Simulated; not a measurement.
C₁₀H₈Br₂MnN₂⁻, that is Mn(bpy)Br2 with one electron more. Total charge -1; septet. Geometry PBE-D4/def2-SVP, that of the neutral sextet; atoms count from 1.

Cartesian coordinates in Å:
```
Mn -0.813 -0.079 -2.389
N -1.521 -0.024 -0.342
C -2.818 0.142 -0.020
C -3.236 0.399 1.289
C -2.262 0.516 2.295
C -0.913 0.372 1.956
C -0.566 0.095 0.619
C 0.828 -0.070 0.150
C 1.922 -0.274 1.013
C 3.201 -0.424 0.468
C 3.359 -0.386 -0.927
C 2.225 -0.201 -1.723
N 0.997 -0.028 -1.198
H -3.534 0.084 -0.855
H -4.307 0.513 1.511
H -2.552 0.734 3.333
H -0.132 0.495 2.719
H 1.770 -0.336 2.099
H 4.068 -0.586 1.126
H 4.345 -0.509 -1.398
H 2.283 -0.206 -2.824
Br -2.041 1.798 -3.218
Br -0.305 -2.024 -3.684
```

Single mean-field runs in def2-TZVP are fitted with def2-universal-jkfit. At PBE0-D4/def2-TZVP a quintet of charge -1 lies 0.30 eV below the septet, each at its own geometry.

Q: Estimate the Mulliken populations from the PBE0/def2-TZVP orbitals of the program.

A: 
```json
{"atom": "Mn1", "charge (e)": "0.71", "spin (α − β)": "4.87", "d electrons": "5.33"}
{"atom": "N2", "charge (e)": "-0.25", "spin (α − β)": "0.16", "d electrons": "–"}
{"atom": "C3", "charge (e)": "-0.04", "spin (α − β)": "-0.05", "d electrons": "–"}
{"atom": "C4", "charge (e)": "-0.16", "spin (α − β)": "0.19", "d electrons": "–"}
{"atom": "C5", "charge (e)": "-0.13", "spin (α − β)": "0.07", "d electrons": "–"}
{"atom": "C6", "charge (e)": "-0.21", "spin (α − β)": "0.01", "d electrons": "–"}
{"atom": "C7", "charge (e)": "0.19", "spin (α − β)": "0.15", "d electrons": "–"}
{"atom": "C8", "charge (e)": "0.19", "spin (α − β)": "0.15", "d electrons": "–"}
{"atom": "C9", "charge (e)": "-0.21", "spin (α − β)": "0.01", "d electrons": "–"}
{"atom": "C10", "charge (e)": "-0.13", "spin (α − β)": "0.07", "d electrons": "–"}
{"atom": "C11", "charge (e)": "-0.16", "spin (α − β)": "0.19", "d electrons": "–"}
{"atom": "C12", "charge (e)": "-0.04", "spin (α − β)": "-0.05", "d electrons": "–"}
{"atom": "N13", "charge (e)": "-0.25", "spin (α − β)": "0.16", "d electrons": "–"}
{"atom": "H14", "charge (e)": "0.12", "spin (α − β)": "0.00", "d electrons": "–"}
{"atom": "H15", "charge (e)": "0.09", "spin (α − β)": "-0.01", "d electrons": "–"}
{"atom": "H16", "charge (e)": "0.09", "spin (α − β)": "-0.01", "d electrons": "–"}
{"atom": "H17", "charge (e)": "0.09", "spin (α − β)": "0.00", "d electrons": "–"}
{"atom": "H18", "charge (e)": "0.09", "spin (α − β)": "0.00", "d electrons": "–"}
{"atom": "H19", "charge (e)": "0.09", "spin (α − β)": "-0.01", "d electrons": "–"}
{"atom": "H20", "charge (e)": "0.09", "spin (α − β)": "-0.01", "d electrons": "–"}
{"atom": "H21", "charge (e)": "0.12", "spin (α − β)": "0.00", "d electrons": "–"}
{"atom": "Br22", "charge (e)": "-0.63", "spin (α − β)": "0.05", "d electrons": "–"}
{"atom": "Br23", "charge (e)": "-0.63", "spin (α − β)": "0.05", "d electrons": "–"}
```
Mulliken values depend strongly on the basis.

Q: Where does the spin sit?

A: Summed by element: Mn 4.87, N 0.31, C 0.74, H -0.03, Br 0.11, of 6 unpaired in all. Largest on single atoms: Mn1 4.87, C11 0.19, C4 0.19.

Q: And the Mayer bond orders between heavy atoms (over 0.3)?

A: Mn1–N2 0.41 (2.17 Å); Mn1–N13 0.41 (2.17 Å); Mn1–Br22 0.68 (2.39 Å); Mn1–Br23 0.68 (2.39 Å); N2–C3 1.46 (1.35 Å); N2–C7 1.09 (1.36 Å); C3–C4 1.47 (1.40 Å); C4–C5 1.29 (1.40 Å); C5–C6 1.57 (1.40 Å); C6–C7 1.32 (1.41 Å); C7–C8 1.17 (1.48 Å); C8–C9 1.32 (1.41 Å); C8–N13 1.09 (1.36 Å); C9–C10 1.57 (1.40 Å); C10–C11 1.29 (1.40 Å); C11–C12 1.47 (1.40 Å); C12–N13 1.46 (1.35 Å).
